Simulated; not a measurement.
The input:
Input:
```yaml
crystal:
  periodic: [false, false, false]
  atoms:
    - {symbol: Si, position_ang: [-0.00000000, -0.00000000, -0.51650348]}
    - {symbol: C, position_ang: [0.00000000, 0.00000000, 1.20517479]}
basis:
  gaussian:
    orbitals: 6-31G
magnetization: {spin_polarized: true, initial_magnetization: 2}
correlation: {method: mp2}
```

**Question.** What does this run give for the SCF-reference <S^2>, total energy, number of basis functions, MP2 correlation energy?

**Answer.** 
```
Quantity                          Value
-------------------------  ------------
SCF-reference <S^2>               2.560
total energy               -326.6430 Eh
number of basis functions            22
MP2 correlation energy       -0.0690 Eh
```
